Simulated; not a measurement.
Results of a calculation; reference values are marked as such.
Rg, 111 electrons, occupied as [Rn] 5f14 6d10 7s1 (a chosen configuration; the ground configuration is not known). Level of theory: Dirac Kohn-Sham, LDA (Slater exchange, Perdew-Wang correlation), spin-unpolarised, spherical densities, point nucleus (a radial shooting solver on a logarithmic mesh with Libxc functionals).

Normalised radial functions P(r) = r R(r) (large component), r in bohr:

```
   r/bohr * 6p3/2 (the largest magnitude, 1.05, reaches the edge; | marks zero)
 0.001236                             *
 0.001743                             *
 0.002439                             *
 0.003413                             |*
 0.004776                             |*
 0.006683                             | *
 0.009352                             |  *
  0.01319                             |   *
  0.01846                             |    *
  0.02583                             |     *
  0.03614                             |   *
  0.05058                             *
  0.07078                       *     |
  0.09984                      *      |
   0.1397                             |*
   0.1955                             |         *
   0.2736                             |    *
   0.3828                  *          |
   0.5357                 *           |
   0.7496                             |         *
    1.057                             |                          *
     1.48                             |                     *
     2.07                             |         *
    2.897                             | *
    4.054                             *
    5.673                             *
    8.003                             *
     11.2                             *
    15.67                             *
```

6p3/2: eigenvalue -48.372 eV, 4 radial nodes at r = 0.0492, 0.136, 0.304, 0.653 bohr, <r> = 1.27 bohr, 90 % of the charge inside 1.82 bohr.

Timing: the run behind this took 0.26 s (wall time) on one thread (processor not recorded).
